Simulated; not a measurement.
A set of 12 reactions (substitution), with CCSD(T)/CBS values in kJ/mol:

```json
{"reaction": "`CC[SiH](C)F` + `[SiH3]SS` → `CCSS[SiH3]` + `C[SiH2]F`", "ΔE": "26.4"}
{"reaction": "`BCB[SiH2]F` + `O[SiH2][AlH2]` → `BCO[SiH2][AlH2]` + `B[SiH2]F`", "ΔE": "129.7"}
{"reaction": "`OC(O)F` + `[SiH3]S` → `OC(F)S[SiH3]` + H₂O", "ΔE": "10.7"}
{"reaction": "`C[CH](C)[SnH]([CH](C)C)[CH](C)C` + `CC(C)[O][Sn][OH]` → `CC(C)[O][Sn][O]C(C)C` + `C[CH](C)[SnH2][CH](C)C`", "ΔE": "37.1"}
{"reaction": "`C[O][Ge]([CH3])([NH2])[Cl]` + `CBCO` → `CBCOC` + `C[O][GeH]([NH2])[Cl]`", "ΔE": "88.9"}
{"reaction": "`CN[SiH](N)S` + `OCF` → `COCF` + `N[SiH](N)S`", "ΔE": "2.3"}
{"reaction": "`C[CH](C)[Cd][NH2]` + `C[O][Ga]([OH])[O]C` → `C[O][Ga]([O]C)[O]C` + `C[CH2][Cd][NH2]`", "ΔE": "56.8"}
{"reaction": "`FC(Br)I` + HCl → `FC(Cl)Br` + HI", "ΔE": "10.2"}
{"reaction": "`FC1C=C1[SiH3]` + H₂S → `FC1C=C1S` + SiH₄", "ΔE": "49.2"}
{"reaction": "`C[CH](C)[In]([OH])[SH]` + `CSCO` → `COCSC` + `C[CH2][In]([OH])[SH]`", "ΔE": "39.1"}
{"reaction": "`BB[SiH](O)C=N` + CH₃OH → `COC=N` + `BB[SiH2]O`", "ΔE": "-23.2"}
{"reaction": "`F[CH](F)[InH2]` + `OC(F)CF` → `FCC(F)OC(F)F` + `[InH3]`", "ΔE": "-13.5"}
```

Calculated with an electronic-structure code (gas phase, PBE0-D4/def2-TZVP geometries, no zero-point term in ΔE). CCSD(T)/CBS is the MP2 limit (def2-TZVPP, def2-QZVPP) plus CCSD(T) − MP2 in def2-TZVPP, frozen cores. This one scheme is used for every species. Functionals use def2-TZVPP. B3LYP here is the variant with VWN-RPA as its local correlation; programs differ in this. Elements past krypton have def2 core potentials. For Br, Cd, Ga, Ge, I, In, Sn outer-core shells are correlated without core-valence functions, which leaves a few kJ/mol of doubt a bond. Scalar relativity is left out up to krypton. One conformer a species, not always the lowest. Close contacts that the SMILES don't draw, and that count in the energies: H···B 1.34 Å in `BB[SiH2]O`.

Problem. Give the mean, mean absolute and largest difference (level minus CCSD(T)/CBS, kJ/mol) for: PBE-D4, r2SCAN-D4, B2PLYP, r2SCAN, PBE0, B3LYP, HF/def2-TZVPP, SCS-MP2/def2-TZVPP, CCSD/def2-TZVPP, HF/def2-QZVPP, MP2/def2-QZVPP, SCS-MP2/def2-QZVPP, MP2/CBS(def2), CCSD/CBS(def2). (An estimate is asked.)

Solution. The program gave:
```csv
level,mean,mean absolute,largest
PBE-D4,-5.2,6.4,-20.5
r2SCAN-D4,-5.6,6.9,-16.3
B2PLYP,-3.5,6.1,-14.3
r2SCAN,-5.7,7.5,-17.0
PBE0,-4.6,7.1,-14.9
B3LYP,-4.6,9.8,-21.3
HF/def2-TZVPP,-4.3,22.7,66.6
SCS-MP2/def2-TZVPP,-1.9,3.7,7.8
CCSD/def2-TZVPP,-1.0,6.7,14.2
HF/def2-QZVPP,-4.3,22.5,65.7
MP2/def2-QZVPP,0.6,5.1,-16.5
SCS-MP2/def2-QZVPP,-0.7,1.6,-3.0
MP2/CBS(def2),1.5,6.6,-16.7
CCSD/CBS(def2),0.9,3.0,12.9
```

The largest T1 diagnostic in the set is 0.016, for `CC(C)[O][Sn][OH]` (customary mark 0.02).

CCSD(T)/CBS is a level of theory with its own doubt, and the functionals carry their triple-zeta basis error, so these figures describe this set and don't rank the functionals.

Wall-clock times of runs on species here (2 to 32 atoms): PBE-D4/def2-TZVPP single point (48 runs), 0.2 to 14 s each on 2 to 11 threads, plus one NVIDIA H100 GPU for 10 of the runs; PBE0-D4/def2-TZVPP single point (48 runs), 0.2 to 15 s each on 2 to 11 threads, plus one NVIDIA H100 GPU for 10 of the runs; CCSD(T)/def2-QZVPP single point (7 runs), 0.95 to 87 s each on 2 threads; MP2/def2-QZVPP single point (41 runs), 4.3 to 70 s each on 2 to 11 threads, plus one NVIDIA H100 GPU for 12 of the runs; CCSD(T)/def2-TZVPP single point (48 runs), 0.25 s to 16 min each on 2 to 11 threads, plus one NVIDIA H100 GPU for 13 of the runs; PBE0-D4/def2-TZVP vibrational analysis (32 runs), 0.8 s to 9.5 min each on 2 to 4 threads, plus one NVIDIA H100 GPU for one of the runs. They ran on various AMD EPYC, Arm Neoverse and Intel Xeon processors (where recorded). Some hosts and some GPUs were shared, and the program was a development build.
